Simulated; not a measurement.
Reaction (redistribution): `SB[SiH2][SeH]` + `C#CBP` → `C#CB[SiH2][SeH]` + `PBS`

Gas-phase electronic energies from the program, PBE0-D4/def2-TZVP geometries. CBS: MP2 limit from def2 TZ/QZ plus the TZ coupled-cluster correction, frozen cores. DFT in def2-TZVPP. For Se outer-core shells are correlated without core-valence functions, which leaves a few kJ/mol of doubt a bond. Scalar relativity is left out up to krypton. Each species was taken in one conformer, which may not be the lowest. Close contacts that the SMILES don't draw, and that count in the energies: Se···B 2.28 Å in `C#CB[SiH2][SeH]`.

`SB[SiH2][SeH]`:

```xyz
9

S    -1.648   -1.242    0.035
B    -0.442   -0.346    0.952
Si    0.797    0.878   -0.049
Se    0.470    0.852   -2.315
H    -2.233   -1.922    1.040
H    -0.375   -0.476    2.136
H     2.214    0.560    0.285
H     0.546    2.296    0.327
H     0.671   -0.601   -2.411
```

`C#CBP`:

```xyz
8

C    -1.895   -0.067   -1.242
C    -0.847    0.246   -0.726
B     0.448    0.624   -0.065
P     1.559   -0.680    0.701
H    -2.818   -0.336   -1.701
H     0.859    1.743   -0.139
H     0.637   -1.536    1.341
H     2.058    0.007    1.830
```

`C#CB[SiH2][SeH]`:

Cartesian coordinates in Å:
```
C 0.447 -2.477 0.467
C -0.147 -1.439 0.300
B -0.878 -0.119 0.125
Si -0.001 1.590 0.512
Se -0.170 0.940 -1.769
H 0.958 -3.400 0.615
H -2.069 -0.059 0.031
H -0.742 2.869 0.636
H 1.438 1.768 0.819
H 1.165 0.327 -1.735
```

`PBS`:

```xyz
7

P     0.739   -0.781   -0.813
B     0.114    0.019    0.783
S    -1.561    0.489    1.121
H     0.005   -0.042   -1.773
H     1.957   -0.072   -0.945
H     0.852    0.113    1.716
H    -2.107    0.273   -0.090
```

```
       level  ΔE (kJ/mol)
      PBE-D4         -6.1
      B2PLYP         12.9
      revPBE          1.7
HF/CBS(def2)         53.2
```

(1) What does CCSD(T)/CBS give? (An estimate is asked.)

Largest T1 diagnostic among the species: 0.017.

Results:

(1) The calculation gave: +9.5 kJ/mol. The listed levels differ from it by -15.6, 3.4, -7.8, 43.7 kJ/mol.

Leaving LDA and LC-ωPBE aside and taking each functional with its dispersion term where it has one, the values, not all of them listed here, spread over 29.4 kJ/mol, from PBE-D4 to BHLYP-D4. LDA lies −14.8 kJ/mol from PBE without D4. The D4 term adds −3.7 kJ/mol with B3LYP and −1.7 kJ/mol with PBE0; it sums over pairs of atoms, weighted by their polarisabilities, and B3LYP, whose exchange is more repulsive, gets the larger term.

B3LYP here is the variant with VWN-RPA as its local correlation; programs differ in this.

CCSD(T)/CBS has its own doubt, a few kJ/mol and more with outer-core shells, so smaller differences from it don't rank the levels.

Wall times of runs on species here (7 to 10 atoms): PBE-D4/def2-TZVPP single point (4 runs), 2.3 to 6 s each; LC-wPBE/def2-TZVPP single point (4 runs), 2.3 to 4.4 s each; PBE0-D4/def2-TZVPP single point (4 runs), 2.5 to 4.6 s each; PBE0-D4/def2-TZVP relaxation (4 runs), 21 to 50 s each; CCSD(T)/def2-TZVPP single point (4 runs), 33 s to 3.4 min each; PBE0-D4/def2-TZVP vibrational analysis (4 runs), 94 s to 3.3 min each. They ran on 2 to 4 threads of various Arm Neoverse and Intel Xeon processors. The hosts were shared, and the program was a development build.
